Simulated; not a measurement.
Reactions of `[CH3][SnH2][SiH3]`.

Calculated with an electronic-structure code (gas phase, PBE0-D4/def2-TZVP geometries, no zero-point term in ΔE). CBS: MP2 limit from def2 TZ/QZ plus the TZ coupled-cluster correction, frozen cores. This one scheme is used for every species. Functionals use def2-TZVPP. Triplets are unrestricted, without spin–orbit coupling. Elements past krypton have def2 core potentials. For Ge, Sn outer-core shells are correlated without core-valence functions, which leaves a few kJ/mol of doubt a bond. Scalar relativity is left out up to krypton. Each species was taken in one conformer, which may not be the lowest.

```json
{"reaction": "`[CH3][SnH2][SiH3]` + `O=C=NBF` → `[CH3][SnH2][N]=C=O` + `FB[SiH3]`", "ωB97X-V (kcal/mol)": "26.7", "CCSD(T)/CBS(def2) (kcal/mol)": "27.1"}
{"reaction": "`[CH3][SnH2][SiH3]` → `[CH2]` (triplet) + `[SiH3][SnH3]`", "ωB97X-V (kcal/mol)": "111.5", "CCSD(T)/CBS(def2) (kcal/mol)": "111.0"}
{"reaction": "`[CH3][SnH2][SiH3]` + `NC(=O)S` → `O=C(S)N[SiH3]` + `[CH3][SnH3]`", "ωB97X-V (kcal/mol)": "-6.1", "CCSD(T)/CBS(def2) (kcal/mol)": "-5.7"}
{"reaction": "`[CH3][SnH2][SiH3]` + `C=N` → `C=[N][SnH2][CH3]` + SiH₄", "ωB97X-V (kcal/mol)": "7.1", "CCSD(T)/CBS(def2) (kcal/mol)": "7.2"}
{"reaction": "`[CH3][SnH2][SiH3]` + `C[Si](C)(O)Cl` → `C[Si](O)([SiH3])Cl` + `[CH3][SnH2][CH3]`", "ωB97X-V (kcal/mol)": "14.5", "CCSD(T)/CBS(def2) (kcal/mol)": "14.3"}
{"reaction": "`[CH3][SnH2][SiH3]` + `C#CO[SiH2]F` → `C#CO[SiH3]` + `[CH3][SnH2][SiH2]F`", "ωB97X-V (kcal/mol)": "6.4", "CCSD(T)/CBS(def2) (kcal/mol)": "7.0"}
{"reaction": "`[CH3][SnH2][SiH3]` + `CCCCCCC` → `C[CH2][SnH2][SiH3]` + `CCCCCC`", "ωB97X-V (kcal/mol)": "3.4", "CCSD(T)/CBS(def2) (kcal/mol)": "3.1"}
{"reaction": "`[CH3][SnH2][SiH3]` → `[CH3][SnH3]` + `[SiH2]`", "ωB97X-V (kcal/mol)": "64.9", "CCSD(T)/CBS(def2) (kcal/mol)": "63.7"}
{"reaction": "`[CH3][SnH2][SiH3]` + `B[BH][GeH3]` → `[BH2][SnH2][SiH3]` + `C[BH][GeH3]`", "ωB97X-V (kcal/mol)": "-0.6", "CCSD(T)/CBS(def2) (kcal/mol)": "-1.0"}
{"reaction": "`[CH3][SnH2][SiH3]` + H₂S → `[SiH3][SnH2][SH]` + CH₄", "ωB97X-V (kcal/mol)": "-20.1", "CCSD(T)/CBS(def2) (kcal/mol)": "-20.0"}
```

Largest T1 diagnostic: 0.016, for `O=C=NBF`.

Wall times of runs on species here (3 to 23 atoms): PBE0-D4/def2-TZVPP single point (28 runs), 0.25 to 11 s each on 2 to 4 threads, plus one NVIDIA H100 GPU for 3 of the runs; PBE0-D4/def2-TZVP vibrational analysis (22 runs), 0.9 s to 5.4 min each on 2 to 4 threads, plus one NVIDIA H100 GPU for one of the runs. They ran on various AMD EPYC, Arm Neoverse and Intel Xeon processors (where recorded). Some hosts and some GPUs were shared, so the times are rough. The program was a development build.
